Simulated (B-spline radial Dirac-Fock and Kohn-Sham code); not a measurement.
# Auger parameter of actinium: the M5 level and its strongest M5-NN line

Level of theory: relaxed Dirac-Fock hole states (ΔSCF) with Breit and QED corrections and a finite nucleus; a radial finite-basis atomic code. The modified Auger parameter α′ is the binding energy plus the kinetic energy of the Auger electron; it does not depend on the energy zero. For free ions it tends to fall with charge, since less charge screens the final holes.

| species | configuration | binding 3d5/2 (eV) | Auger line | kinetic (eV) | α′ (eV) |
| --- | --- | --- | --- | --- | --- |
| Ac | [Rn] 6d1 7s2 | 3228.4 | N6N7 J=6 | 2548.4 | 5776.8 |
| Ac | [Rn] 5f1 6d1 7s1 | 3224.9 | N6N7 J=6 | 2555.7 | 5780.6 |
| Ac | [Rn] 5f2 6d1 | 3222.8 | N6N7 J=6 | 2562.0 | 5784.8 |
| Ac⁺ | [Rn] 7s2 | 3236.5 | N6N7 J=6 | 2538.8 | 5775.3 |
| Ac²⁺ | [Rn] 7s1 | 3243.8 | N6N7 J=6 | 2530.5 | 5774.3 |
| Ac³⁺ | [Xe] 4f14 5d10 6s2 6p6 | 3251.9 | N6N7 J=6 | 2521.6 | 5773.5 |
| Ac³⁺ (Watson 2 Å) | [Xe] 4f14 5d10 6s2 6p6 | 3230.4 | N6N7 J=6 | 2543.2 | 5773.6 |
| Ac³⁺ (Watson 2.4 Å) | [Xe] 4f14 5d10 6s2 6p6 | 3233.9 | N6N7 J=6 | 2539.6 | 5773.5 |
| Ac⁴⁺ | [Xe] 4f14 5d10 6s2 6p5 | 3265.9 | N6N7 J=6 | 2506.9 | 5772.8 |
| Ac⁵⁺ | [Xe] 4f14 5d10 6s2 6p4 | 3280.6 | N6N7 J=6 | 2491.6 | 5772.2 |
| Ac⁶⁺ | [Xe] 4f14 5d10 6s2 6p3 | 3296.0 | N6N7 J=6 | 2475.7 | 5771.7 |
| Ac⁷⁺ | [Xe] 4f14 5d10 6s2 6p2 | 3312.0 | N6N7 J=6 | 2459.3 | 5771.3 |
| Ac⁸⁺ | [Xe] 4f14 5d10 6s2 6p1 | 3328.7 | N6N7 J=6 | 2442.3 | 5771.0 |

Values without a named source are computed, but for edge energies of neutral atoms, which are taken from tables.

Cost: 5 of the runs behind this took 46 s to 1.7 min of wall time each (median 70 s), on one thread of various Arm Neoverse and Intel Xeon processors. The hosts were shared, so the times are rough.
